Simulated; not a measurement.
The nuclear charge of neutral einsteinium is varied continuously with 99 electrons held in [Rn] 5f11 7s2. Method: Dirac Kohn-Sham, PBE, spin-unpolarised, spherical densities, finite nucleus; open shells fill j = l - 1/2 first; Fermi nuclear charge, rms radius 5.85 fm (estimated from 0.836 A^(1/3) + 0.57 fm); computed with a radial shooting solver on a logarithmic mesh with Libxc functionals. By the Hellmann-Feynman theorem dE/dZ = E(electron-nucleus)/Z, the electronic potential at the nucleus (averaged over a nucleus of fixed radius).

Z,E (hartree),E(electron-nucleus)/Z (hartree),HOMO,e(HOMO) (eV),<r> HOMO (bohr)
98.8,-33789.4643,-899.315,5f7/2,-1.351,1.226
99,-33969.6740,-902.784,5f7/2,-3.508,1.196
99.2,-34150.5786,-906.263,7s1/2,-5.274,3.752
99.4,-34332.1797,-909.751,7s1/2,-6.612,3.621
99.6,-34514.4795,-913.249,7s1/2,-8.021,3.505
99.8,-34697.4801,-916.759,7s1/2,-9.494,3.401
100,-34881.1838,-920.280,7s1/2,-11.029,3.308

The central difference of E at Z = 99 is -902.786 hartree, to compare with the third column; the second derivative is -17.4 hartree.

Timing: 7 timed runs behind this needed 0.16 to 0.23 s of wall time each (median 0.17 s), on one thread (processor not recorded).
